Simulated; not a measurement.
Species: Ag IV. Configuration: [Kr] 4d8 (the NIST ground configuration). Calculated with a radial shooting solver on a logarithmic mesh with Libxc functionals: scalar-relativistic Kohn-Sham, PBE, spin-polarised, spherical densities, point nucleus; open shells are filled with parallel spins first (spin-orbit coupling, left out, can overturn this in heavy ions).

Unscreened Slater integrals over Kohn-Sham orbitals (hartree). They are taken over the spin-up orbitals. Empty in this configuration: 5s.

integral      value
F0(4d,4d)   0.72690
F2(4d,4d)   0.36548
F4(4d,4d)   0.24006
F0(4d,4p)   0.80416
F2(4d,4p)   0.40080
G1(4d,4p)   0.50582
G3(4d,4p)   0.31025
F0(4d,4s)   0.82924
G2(4d,4s)   0.37469
F0(4d,5s)   0.46556
G2(4d,5s)  0.076595
F0(4p,4p)   0.91173
F2(4p,4p)   0.47899
F0(4p,4s)   0.94886
G1(4p,4s)   0.64487
F0(4p,5s)   0.48139
G1(4p,5s)  0.035700
F0(4s,4s)   0.99158
F0(4s,5s)   0.48611
G0(4s,5s)  0.023837
F0(5s,5s)   0.38751

Derived for the open shells (J is the average intra-shell exchange parameter used in DFT+U). 4d: Racah B = F2/49 - 5 F4/441 = 0.004737 hartree, C = 35 F4/441 = 0.01905 hartree, C/B = 4.02, F4/F2 = 0.657, J = (F2 + F4)/14 = 0.04325 hartree.

Timing: the run behind this needed 0.31 s (wall time) on one thread (processor not recorded).
